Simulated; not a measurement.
The germanium ion Ge24+, configuration [He] 2s2 2p4.

Calculated with a radial shooting solver on a logarithmic mesh with Libxc functionals: Dirac Kohn-Sham, LDA (Slater exchange, Perdew-Wang correlation), spin-unpolarised, spherical densities, finite nucleus; open shells fill j = l - 1/2 first; Fermi nuclear charge, rms radius 4.0742 fm.

Energy parts (Ry):
part                       energy
total                 -3272.28298
kinetic                3357.20602
electron-nucleus      -6972.85458
Hartree                 422.65193
exchange-correlation    -79.28635

Orbitals (lengths in bohr, moments of r in powers of bohr; <r^-3> diverges for s and p1/2; r(90%) holds 90 % of the orbital's charge):
orbital  occ.  eigenvalue (Ry)  <1/r>  <r^-3>  r(90%)      <r>  small-component weight
1s1/2       2        -900.8491  32.38       -  0.0839  0.04697                1.34e-02
2s1/2       2        -185.6269  7.464       -   0.310   0.2015                2.83e-03
2p1/2       2        -176.9615  7.413       -   0.279   0.1722                2.80e-03
2p3/2       2        -174.3588  7.216    1057   0.284   0.1754                2.75e-03

The highest occupied level is 2p3/2 at -2372.3 eV. Summed over all electrons, <r^2> = 0.2480 bohr^2, which gives a Langevin (diamagnetic) susceptibility term of -0.196 x 10^-6 cm^3/mol. For comparison, the ionisation energy in NIST's Atomic Spectra Database is 2439 eV (semi-empirical). In exact Kohn-Sham theory the highest level is minus the ionisation energy, but local and semilocal functionals leave it too shallow, through self-interaction and a potential that decays too fast; potentials with the right tail come closer. The density falls to 0.001 e/bohr^3 at r = 0.69 bohr. The electron density at the nucleus is 3.143e+04 e/bohr^3.

Beside tabulated values, note that spin-unpolarised runs miss the spin-polarisation part of the exchange energy of open shells.

Run time: the calculation behind this took 0.03 s on one thread (processor not recorded).
